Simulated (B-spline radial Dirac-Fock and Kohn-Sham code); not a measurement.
# Form factor and incoherent scattering function of Ds⁷⁷⁺

System: Ds⁷⁷⁺, configuration [Ar] 3d10 4s2 4p3 (predicted ground configuration).

These are calculated numbers from a B-spline atomic structure program; the model is Dirac-Fock orbitals of the configuration average with a finite nucleus. f₀ is the Fourier transform of the spherical electron density, S the Waller-Hartree incoherent function, and s = sin θ/λ.

| s (Å⁻¹) | f₀ | S |
| --- | --- | --- |
| 0 | 33.000 | 0.000 |
| 0.05 | 32.990 | 0.011 |
| 0.1 | 32.959 | 0.044 |
| 0.15 | 32.907 | 0.098 |
| 0.2 | 32.835 | 0.174 |
| 0.25 | 32.742 | 0.270 |
| 0.3 | 32.630 | 0.387 |
| 0.35 | 32.499 | 0.522 |
| 0.4 | 32.348 | 0.677 |
| 0.45 | 32.179 | 0.849 |
| 0.5 | 31.992 | 1.037 |
| 0.6 | 31.566 | 1.459 |
| 0.7 | 31.078 | 1.933 |
| 0.8 | 30.532 | 2.450 |
| 0.9 | 29.935 | 3.000 |
| 1 | 29.295 | 3.574 |
| 1.1 | 28.618 | 4.163 |
| 1.2 | 27.912 | 4.761 |
| 1.4 | 26.440 | 5.957 |
| 1.6 | 24.930 | 7.128 |
| 1.8 | 23.427 | 8.251 |
| 2 | 21.965 | 9.319 |
| 2.5 | 18.628 | 11.736 |
| 3 | 15.830 | 13.825 |
| 3.5 | 13.524 | 15.641 |
| 4 | 11.614 | 17.246 |
| 5 | 8.727 | 20.011 |
| 6 | 6.874 | 22.325 |

f₀ starts at the number of electrons, 33, and has fallen to half at s ≈ 2.88 Å⁻¹. The sum of ⟨r²⟩ over the electrons is 0.5635 bohr².
